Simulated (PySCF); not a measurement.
The same groups moved round the core (furan fluoro+boryl). All species are isolated molecules in the gas phase. One relaxed conformer stands for each flexible species; it need not be the lowest. Strings in code marks are SMILES.

The HOMO from two functionals at the same geometries (B3LYP-D3(BJ)/def2-SVP), both in PySCF: PBE-D3(BJ)/def2-TZVP and M06-2X/def2-TZVP. 

```csv
species,M06-2X/def2-TZVP (eV)
`c1c(B)occ1F`,-8.36
`c1c(B)oc(c1)F`,-8.26
`Bc1ccoc1F`,-8.21
`Fc1occ(B)c1`,-8.18
`Bc1cocc1F`,-8.30
`Bc1occc1F`,-8.44
```

What does PBE-D3(BJ)/def2-TZVP give for each?


- `c1c(B)occ1F`: -6.34
- `c1c(B)oc(c1)F`: -6.25
- `Bc1ccoc1F`: -6.08
- `Fc1occ(B)c1`: -6.03
- `Bc1cocc1F`: -6.13
- `Bc1occc1F`: -6.41
Over these rows, drawn at random from the members with no instability flagged (it was tested for open shells, ions and some series alone), PBE minus M06-2X: mean +2.08 eV, from +2.01 eV to +2.18 eV.
